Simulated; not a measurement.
Ac XXVII, configuration [Kr] 4d10 4f14 5s2 5p1. Method: Dirac Kohn-Sham, PBE, spin-unpolarised, spherical densities, finite nucleus; open shells fill j = l - 1/2 first; Fermi nuclear charge, rms radius 5.6697 fm; computed with a radial shooting solver on a logarithmic mesh with Libxc functionals.

Spin-orbit splittings of the eigenvalues, e(l+1/2) - e(l-1/2), with zeta = 2 splitting/(2l+1) and mean radii in bohr:

shell	occ.	splitting (eV)	zeta (eV)	<r> j=l-1/2	<r> j=l+1/2
2p	6	3252	2168	0.04831	0.05812
3p	6	744.4	496.3	0.1453	0.1630
3d	10	154.0	61.59	0.1407	0.1460
4p	6	193.9	129.2	0.3340	0.3683
4d	10	36.50	14.60	0.3650	0.3752
4f	14	9.506	2.716	0.3626	0.3674
5p	1	57.57	38.38	0.6755	0.7276

Cost: the calculation behind this took 0.14 s (wall time) on one thread (processor not recorded).
